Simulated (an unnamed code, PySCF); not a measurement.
Ga(H)(F)2(NH3) (F2GaH4N), SMILES N.[F][GaH][F] (of its parts, which are bonded in the computed structure), neutral, multiplicity 1.

Geometry optimised at ωB97X-D3(BJ)/def2-SVP.

Vertical ionisation energy (IE) and electron affinity (EA) in eV. Rows of orbital energies are one-electron estimates. Where ΔSCF, EOM or ADC give a negative EA the extra electron is unbound and the value depends on the basis.

```json
[
 {"level": "−ε(HOMO), −ε(LUMO), r2SCAN/def2-TZVP (PySCF)", "IE": "___", "EA": "___"},
 {"level": "−ε(HOMO), −ε(LUMO), PBE/def2-TZVP (PySCF)", "IE": "7.35", "EA": "1.08"},
 {"level": "ΔSCF, PBE0/def2-SVPD (unnamed code), final states of multiplicity 2 and 2", "IE": "11.44", "EA": "-0.69"},
 {"level": "ΔSCF, PBE/def2-SVPD (unnamed code), final states of multiplicity 2 and 2", "IE": "10.85", "EA": "-0.55"}
]
```

Question: Complete the blanks. (An estimate is asked for; the answer gives what the named calculation found.)

Answer: 
- −ε(HOMO), −ε(LUMO), r2SCAN/def2-TZVP (PySCF), IE: 7.74
- −ε(HOMO), −ε(LUMO), r2SCAN/def2-TZVP (PySCF), EA: 0.34

Question: What vertical singlet–triplet gap does ΔSCF give with PBE0/def2-SVPD (unnamed code) and with PBE/def2-SVPD (unnamed code)? (Estimate from the structure and the level; the computed values follow.)

Answer: 7.43 and 6.66 eV (triplet above singlet where positive).
